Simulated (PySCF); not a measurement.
**Radial density of At (astatine, neutral)**

UHF, [Xe] 4f14 5d10 6s1 6p6, 2S determinant (an excited configuration). All numbers are calculated (PySCF 2.14, scalar relativity by spin-free X2C-1e, in x2c-TZVPPall (11s7p6d3f, 83 functions)).

```csv
r (bohr),4πr²ρ (e/bohr),4πr²(ρα − ρβ)
0.0120,119.6,0.0060
0.0202,105.5,0.0049
0.0340,143.5,0.0235
0.0573,153.7,0.0033
0.0963,132.5,0.0162
0.162,136.0,0.0137
0.273,95.17,0.0796
0.458,71.38,0.0226
0.771,29.71,0.0834
1.30,11.82,0.4431
2.18,4.149,0.7259
3.67,1.023,-0.0748
6.17,0.03762,-0.0115
```

Densities and radii are taken from the X2C orbitals without a picture-change correction, which distorts them close to the nucleus.

Spin-orbit coupling, which splits the p, d and f shells strongly at this Z, is absent.

(1) Where is the radial spin density 4πr²(ρα − ρβ) most negative, and why is it negative at all?

Answers

(1) Around r = 3.67 bohr, down to -0.0748 e/bohr: exchange with the open shell polarises the paired shells in an unrestricted calculation.
